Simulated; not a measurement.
Reactions of H₇InNSbSi, SMILES `[NH2][Sb]([SiH3])[InH2]`.

Calculated with an electronic-structure code (gas phase, PBE0-D4/def2-TZVP geometries, no zero-point term in ΔE). CCSD(T)/CBS is the MP2 limit (def2-TZVPP, def2-QZVPP) plus CCSD(T) − MP2 in def2-TZVPP, frozen cores. This one scheme is used for every species. DFT in def2-TZVPP. B3LYP here is the variant with VWN-RPA as its local correlation; programs differ in this. def2 core potentials past Kr. For In, Sb, Se outer-core shells are correlated without core-valence functions, which leaves a few kJ/mol of doubt a bond. Scalar relativity is left out up to krypton. Each species was taken in one conformer, which may not be the lowest.

```
                                                                 reaction  CCSD(T)/def2-SVP (kJ/mol)  ωB97X-V (kJ/mol)  B3LYP-D4 (kJ/mol)
`[NH2][Sb]([SiH3])[InH2]` + `C[SeH]` → `C[Se][InH2]` + `[NH2][SbH][SiH3]`                        -25               -30                -29
      `[NH2][Sb]([SiH3])[InH2]` + H₂S → `[SH][InH2]` + `[NH2][SbH][SiH3]`                        -13               -19                -15
   `[NH2][Sb]([SiH3])[InH2]` + `CCO` → `CC[O][InH2]` + `[NH2][SbH][SiH3]`                         49                48                 51
   `[NH2][Sb]([SiH3])[InH2]` + `C=N` → `C=[N][InH2]` + `[NH2][SbH][SiH3]`                         96                87                 91
```

(1) Give the CCSD(T)/CBS values in the same order. (Best estimate.)

Largest T1 diagnostic: 0.016, for `CC[O][InH2]`.

## Answers

(1) Computed: -18, -1, 63, 105 kJ/mol.

Wall times of runs on species here (3 to 11 atoms): PBE0-D4/def2-TZVPP single point (10 runs), 0.25 to 14 s each on 2 to 4 threads, plus one NVIDIA H100 GPU for one of the runs; PBE0-D4/def2-TZVP vibrational analysis (10 runs), 2.9 s to 7.5 min each on 2 to 4 threads, plus one NVIDIA H100 GPU for one of the runs. They ran on various AMD EPYC and Intel Xeon processors (where recorded). Some hosts and some GPUs were shared with other jobs. The program was a development build.
